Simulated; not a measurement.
Trial structure: GeH6, start shape: trigonal prismatic.

```xyz
7

Ge     0.0000     0.0000     0.0000
H      1.1713     0.0000     1.0182
H     -0.5857     1.0144     1.0182
H     -0.5857    -1.0144     1.0182
H      1.1713     0.0000    -1.0182
H     -0.5857     1.0144    -1.0182
H     -0.5857    -1.0144    -1.0182
```
Charge 0, spin multiplicity 1.

Problem. What does the optimisation end at, by Hartree-Fock/def2-TZVP, restricted?

Solution. After 11 energy evaluations the energy has fallen by 5.60 eV and it rearranges, and the centre is square pyramidal, counting H2 as one ligand at the apex; an H2 unit (H3–H6 0.75 Å) sits side-on at Ge1. Against the intended bonding: No longer counted as bonds: Ge1–H3 and Ge1–H6 (both 1.55 → 2.23 Å). Newly counted as bonds: H3–H6 (2.04 → 0.75 Å). The end point (C2v): saddle of order 2, 1536i, 95i cm⁻¹. The lowest imaginary mode moves mainly H2, H5, H7, H4.
Displaced along the imaginary mode, the structure relaxes by a further 4.15 eV and now the bonds are those of the previous point, in a shape that is tetrahedral. The end point (C2): no bound minimum reached, the pieces, GeH4 and H2, drift apart.

Final geometry:
```xyz
7

Ge     0.7931    -1.3736    -0.0001
H      2.0195    -1.6885     0.8667
H     -2.1491     3.3386     0.3138
H     -0.4005    -1.0401     0.9045
H      1.1008    -0.1732    -0.9048
H     -1.8171     3.5302    -0.3136
H      0.4530    -2.5933    -0.8667
```

At the end point: Distances between the pieces and their soft modes are only loosely converged. Bonds are judged by distance (1.2 times the sum of covalent radii, 1.32 for bridging hydrogen, 1.5 where pieces are held stiffly; atoms across a flat four-ring of two O, N, S or halogen bridges, and doubly bridged s-block atoms, are not joined).

The first relaxation and Hessian took roughly 20 core-seconds.
